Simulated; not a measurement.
Reactions of `NP(O)S`.

Program: an electronic-structure code. Geometries: PBE0-D4/def2-TZVP. ΔE: electronic, gas phase. CCSD(T)/CBS adds triple-zeta CCSD(T) − MP2 to the extrapolated MP2 energy (def2 sets, frozen cores). Functionals use def2-TZVPP. For Se outer-core shells are correlated without core-valence functions, which leaves a few kJ/mol of doubt a bond. Scalar relativity is left out up to krypton. Each species was taken in one conformer, which may not be the lowest.

| reaction | PBE0-D4 (kJ/mol) | PBE-D4 (kJ/mol) | r2SCAN-D4 (kJ/mol) | CCSD(T)/CBS(def2) (kJ/mol) |
| --- | --- | --- | --- | --- |
| `NP(O)S` + `FC[SiH2]F` → `OPS` + `N[SiH](F)CF` | -60 | -59 | -63 | -62 |
| `NP(O)S` + `C[SiH](N)[SeH]` → `NP(S)[SeH]` + `C[SiH](N)O` | -24 | -28 | -28 | -26 |
| `NP(O)S` + `[SiH3][SiH]1[SiH2]S1` → `OP([SiH3])S` + `N[SiH]1[SiH2]S1` | -34 | -34 | -37 | -36 |
| `NP(O)S` + `BSCO` → `NP(O)O` + `BSCS` | -46 | -40 | -48 | -56 |

Largest T1 diagnostic: 0.014, for `OP([SiH3])S`.

Wall times of runs on species here: PBE0-D4/def2-TZVP vibrational analysis (12 runs), 42 s to 4 min each. They ran on 2 to 4 threads of various AMD EPYC and Arm Neoverse processors (where recorded). Some shared hosts; development build.
